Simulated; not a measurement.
Problem. All-electron atom: the francium ion Fr4+ in [Hg] 6p3 (the NIST ground configuration). Method: Dirac Kohn-Sham, LDA (Slater exchange, Perdew-Wang correlation), spin-unpolarised, spherical densities, point nucleus; open shells fill j = l - 1/2 first; computed with a radial shooting solver on a logarithmic mesh with Libxc functionals. Some entries of the table are withheld. Estimate them.

| orbital | occ. | eigenvalue (eV) | <r^2> (bohr^2) | <1/r> (bohr^-1) |
|---|---|---|---|---|
| 1s1/2 | 2 | (1) | 0.0003055 | 111.6 |
| 2s1/2 | 2 | -18524.06 | 0.004544 | 27.87 |
| 2p1/2 | 2 | -17832.00 | (2) | 27.78 |
| 2p3/2 | 4 | -14924.76 | (3) | 21.36 |
| 3s1/2 | 2 | -4598.193 | 0.02941 | 10.18 |
| 3p1/2 | 2 | -4284.268 | 0.02656 | 10.09 |
| 3p3/2 | 4 | -3624.675 | 0.03279 | 8.394 |
| 3d3/2 | 4 | -3116.934 | 0.02478 | (4) |
| 3d5/2 | 6 | -2979.440 | 0.02646 | (5) |
| 4s1/2 | 2 | -1141.711 | 0.1385 | 4.350 |
| 4p1/2 | 2 | -1002.996 | 0.1393 | 4.239 |
| 4p3/2 | 4 | -835.8537 | 0.1687 | 3.652 |
| 4d3/2 | 4 | -611.8943 | 0.1712 | 3.467 |
| 4d5/2 | 6 | -580.8029 | 0.1809 | 3.340 |
| 4f5/2 | 6 | -287.6862 | 0.1839 | 3.044 |
| 4f7/2 | 8 | -280.0589 | 0.1891 | 2.996 |
| 5s1/2 | 2 | -260.7250 | (6) | 1.880 |
| 5p1/2 | 2 | -209.6395 | 0.6979 | 1.765 |
| 5p3/2 | 4 | -173.4680 | 0.8520 | 1.550 |
| 5d3/2 | 4 | -99.7605 | 1.164 | 1.308 |
| 5d5/2 | 6 | -94.7064 | 1.238 | 1.262 |
| 6s1/2 | 2 | -65.6075 | 3.159 | (7) |
| 6p1/2 | 2 | -51.5833 | 3.936 | 0.6924 |
| 6p3/2 | 1 | -45.5826 | 4.765 | 0.6197 |

Solution. 
(1) 1s1/2 eigenvalue (eV): -101175.3
(2) 2p1/2 <r^2> (bohr^2): 0.003166
(3) 2p3/2 <r^2> (bohr^2): 0.004339
(4) 3d3/2 <1/r> (bohr^-1): 8.299
(5) 3d5/2 <1/r> (bohr^-1): 7.939
(6) 5s1/2 <r^2> (bohr^2): 0.6286
(7) 6s1/2 <1/r> (bohr^-1): 0.7801

The run behind this needed 0.2 s on one thread (processor not recorded).
